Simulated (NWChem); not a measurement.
|  | SMILES | formula | geometry optimised at |
|---|---|---|---|
| A | [NH2][Ge][SiH3] | GeSiNH5, singlet | PBE0/def2-SVP |
| B | O[Si@H]1CCO1 | C2H6O2Si | PBE0/def2-SVP |
| C | C([SiH2]O)O | CH6O2Si | PBE0/def2-SVP |
| D | [SiH2]([SeH])F | SiH3SeF | B3LYP/6-31G* (spherical d) |

### Question
Rank by dipole moment, lowest first, as NWChem gives it at PBE0/def2-SVPD. Flexible species stand in one conformer each, which need not be the lowest.

### Answer
D (1.24 D), A (1.79 D), B (2.25 D), C (3.03 D)
